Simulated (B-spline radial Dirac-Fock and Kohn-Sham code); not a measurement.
Model: ΔSCF Dirac-Fock with Breit, self-energy and vacuum polarisation, finite nucleus, configuration average. Program: a radial B-spline solver. Free neutral atoms.

Q: Order these X-ray lines by photon energy, lowest first.
A. Np Kα2
B. Dy Kα1
C. Os Kβ1
D. Pa Kβ3
E. Au Kβ3
F. Bi Kβ2'

A: B (45995.8 eV), C (71404.4 eV), E (77565.0 eV), F (89837.5 eV), A (97063.3 eV), D (107582.5 eV).

Values without a named source are computed, but for edge energies of neutral atoms, which are taken from tables.
